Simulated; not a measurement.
Removal energies from the radon ion Rn2+, [Hg] 6p(1/2: 2, 3/2: 2), by Delta-SCF beside the eigenvalue of the level emptied. Calculated with a radial shooting solver on a logarithmic mesh with Libxc functionals: Dirac Kohn-Sham, PBE, spin-unpolarised, spherical densities, finite nucleus; Fermi nuclear charge, rms radius of each element as measured or else 0.836 A^(1/3) + 0.57 fm. Sub-shells are occupied by j as written (lower j first in brackets).

| removed from | final configuration | Delta-SCF (eV) | -eigenvalue (eV) |
|---|---|---|---|
| 6p3/2 | [Hg] 6p(1/2: 2, 3/2: 1) | 28.114 | 23.486 |
| 6p1/2 | [Hg] 6p(1/2: 1, 3/2: 2) | 32.918 | 27.829 |
| 6s1/2 | [Xe] 4f14 5d10 6s1 6p(1/2: 2, 3/2: 2) | 45.620 | 39.958 |
| 5d5/2 | [Xe] 4f14 5d(3/2: 4, 5/2: 5) 6s2 6p(1/2: 2, 3/2: 2) | 71.599 | 63.459 |

Run times: 5 timed runs behind this took 0.13 s of wall time each, on one thread (processor not recorded).
